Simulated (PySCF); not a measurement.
dimethylamine (C$_{2}$H$_{7}$N), singlet, geometry from GFN2-xTB; BLYP/STO-3G (PySCF).

A correct input:

Input for PySCF:
```python
from pyscf import gto, scf, dft

mol = gto.M(
    atom='''
C    -0.03569820   -0.19812946    1.20885066
N    -0.01154258    0.58084668   -0.01145657
C    -0.03127914   -0.24555833   -1.20023843
H     0.79495153   -0.91719079    1.28867119
H     0.00160531    0.47631350    2.06242479
H    -0.97233828   -0.75537051    1.24598034
H     0.81745163    1.16872016   -0.02150966
H     0.79960582   -0.96714418   -1.24864846
H     0.00920307    0.39476842   -2.07955436
H    -0.96781698   -0.80389660   -1.21884120
''',
    basis='sto-3g',
    verbose=3,
)

mf = dft.RKS(mol)
mf.xc = 'blyp'
mf.kernel()
```

It converges to -133.37649 Eh.

Edit:
```diff
     basis='sto-3g',
+    spin=2,
 )
-mf = dft.RKS(mol)
+mf = dft.UKS(mol)
 mf.xc = 'blyp'
```

Problem. What does the program do after this edit?

Solution. The spin was typed as 2, another state of the same parity. The run ends without an error, but with the wrong result: -132.98047 Eh against -133.37649 Eh for the correct input (248.5 kcal/mol). Signs: electrons (alpha, beta) 14, 12 in place of 13, 13; <S^2> 2.00 in place of 0.00.

Edit:
```diff
     basis='sto-3g',
+    spin=1,
 )
```

Problem. What happens when this is run?

Solution. spin was given the multiplicity 2S+1, but PySCF reads 2S. The run stops with an error: `RuntimeError: Electron number 26 and spin 1 are not consistent`.

Edit:
```diff
     basis='sto-3g',
+    charge=1,
 )
```

Problem. What happens when this is run?

Solution. The charge was typed as 1. The run stops with an error: `RuntimeError: Electron number 25 and spin 0 are not consistent`.
